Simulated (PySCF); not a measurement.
All runs: PySCF with density fitting, gas phase, non-relativistic, closed shells, each molecule at its own PBE0-D3(BJ)/def2-SVP geometry. Shieldings use GIAOs. Magnitudes of the dipole are compared, for one conformer each. B3LYP: 20 % exact exchange; wB97X-D: range-separated exact exchange.

Dipole moment (D):

```
       molecule  B3LYP/pcSseg-1  wB97X-D/pcSseg-1
CC1=C[SiH2]C=C1            1.00              1.02
  C#C[SiH]1CCC1            0.48              0.49
  C=CC#CC[SiH3]            0.55              0.50
          BCCOC            0.94                 ?
          CBOCC            1.25              1.27
        CB(C)CO            1.48              1.52
        CC(C)BP            1.04              1.18
 C#CC1C[SiH2]C1            0.49              0.55
[SiH3]CC=C1C=C1            2.50              2.48
          BOCCC            1.91              1.89
```

Question: What should wB97X-D/pcSseg-1 give for `BCCOC`?

Answer: The functional change moves the other 9 molecules by +0.02 D on average (standard deviation 0.06), which puts `BCCOC` at 0.94 + 0.02 = 0.96 D. A straight line through the pairs, y = 0.982x + 0.04, gives 0.97 D. The run gave 0.97 D: the mean change misses by 0.01, the line by 0.00 D.

Question: Which of the two rules would one have trusted beforehand?

Answer: Leaving out each listed molecule in turn and predicting it from the rest, the mean change misses by 0.043 D on average and the line by 0.047; so neither has a clear lead.

Question: How even is the effect, and which conclusions about the order would change?

Answer: Among the 9 molecules with both values given it runs from -0.05 D for `C=CC#CC[SiH3]` to +0.14 D for `CC(C)BP`; `BCCOC` moves by +0.03 D, inside this range. The change is not of one sign for all. Of the 36 pairs among the 9, 1 changes order, the widest-spaced at B3LYP/pcSseg-1 being `C=CC#CC[SiH3]` and `C#CC1C[SiH2]C1`, 0.06 D apart there.

Neither level serves as a reference here, and other classes of molecule may behave otherwise.

Wall times with 14 to 15 atoms in the input: B3LYP/pcSseg-1 NMR shielding (10 runs), 7.6 to 24 s each; wB97X-D/pcSseg-1 NMR shielding (10 runs), 11 to 34 s each. They ran on one thread of various Arm Neoverse and Intel Xeon processors. The times give a sense of scale, and aren't a controlled comparison. The hosts were shared with other jobs.
